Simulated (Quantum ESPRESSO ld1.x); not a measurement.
Problem. These are the eigenvalues of the occupied orbitals of an atom or ion with whole-number occupations (eV). All-electron calculation, Dirac Kohn-Sham, LDA (Slater exchange, Perdew-Zunger correlation), spin-unpolarised, spherical densities, point nucleus. Program: ld1.x of Quantum ESPRESSO 7.5.

| orbital | eigenvalue |
|---|---|
| 1s1/2 | -119230 |
| 2s1/2 | -30168.9 |

Which element is it, and in what charge state? The configuration may be excited. Open shells, if any, fill j = l - 1/2 first.

Solution. Z = 89, actinium, charge +86: Ac86+ in [He] 2s1. The 1s level, -4381.6 hartree, gives Z - s = 93.6 by -(Z - s)^2/2, which with screening and relativity narrows Z to a few neighbours, and the depths must fix Z and the occupations together.

Time and hardware: the calculation behind this took 0.65 s (wall time) on one thread (processor not recorded).
